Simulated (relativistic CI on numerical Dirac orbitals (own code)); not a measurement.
# Level scheme of Cf II

These numbers are calculated, not measured: Dirac-Coulomb-Breit CI, orbitals from a KLI potential per configuration, a model potential for QED, valence Slater integrals scaled by 0.85, configuration energies shifted to the measured levels that pair with them (semi-empirical) (own radial code, finite nucleus).

Configurations in the expansion (outside the closed core [Rn]): 5f¹⁰7s, 5f¹⁰6d, 5f⁹7s6d, 5f¹⁰7p, 5f⁹7s², 5f¹¹, 5f¹⁰7d, 5f⁹7s7p, 5f¹⁰8s, 5f¹⁰9s, 5f⁹8s². Levels of other configurations are missing.

| No. | Configuration | Term | J | E (cm⁻¹) | % | Next component (%) | Landé g |
| --- | --- | --- | --- | --- | --- | --- | --- |
| 1 | 5f¹⁰(5I)7s | ⁶I | 17/2 | 0.0 | 78 | 19 ⁴K | 1.266 |
| 2 | 5f¹⁰(5I)7s | ⁴I | 15/2 | 1662.3 | 58 | 18 ⁶I | 1.173 |
| 3 | 5f¹⁰(5I)7s | ⁶I | 15/2 | 9286.8 | 70 | 20 ⁴I | 1.215 |
| 4 | 5f¹⁰(5I)7s | ⁶I | 13/2 | 10068.9 | 52 | 35 ⁴I | 1.123 |
| 5 | 5f¹⁰(3G)7s | ⁴G | 11/2 | 10578.6 | 39 | 31 ⁶F | 1.281 |
| 6 | 5f¹⁰(3G)7s | ²G | 9/2 | 11580.6 | 26 | 19 ⁴F | 1.105 |

Energies count from the lowest computed level. Percentages are summed over parent terms; the parents shown are those of the largest component, closed shells are left out there. The list stops below the first level whose count of f electrons has no measured partner.

The mean weight of the leading LS term, summed over parents, in these 6 levels is 54 %, and that of the leading jj configuration (from the same eigenvectors) 82 %, so jj coupling describes them better and the LS labels are nominal.

Configurations whose levels could be paired with our table of measured levels were shifted onto them, all but the ground configuration, by the median error of their levels; single terms can still be off by 1,000 to 2,000 cm⁻¹ or more, and rates follow the energies as ν³ (E1, M1) or ν⁵ (E2). The others borrow a shift and can be off by several thousand cm⁻¹ or more. The fine structure of a lone outer electron comes out too small, for d and f at times inverted, and misplaced configurations move strength between like terms. 3 of the 15 excited levels that our extract of the measured tables holds in this range could be paired (the sources list more); they are missed by 919 cm⁻¹ on average and 2701 at most, after the shifts were fitted to these levels, and levels without a partner can miss by more. Some levels of the ground configuration have no partner and can miss by 10 % or more.

LS names give the leading component of a level, which can be under half, so a name can repeat, a term be missing and a line seem to break the LS rules.

Run time: the run behind this took 46 s (wall time) on one thread (processor not recorded).
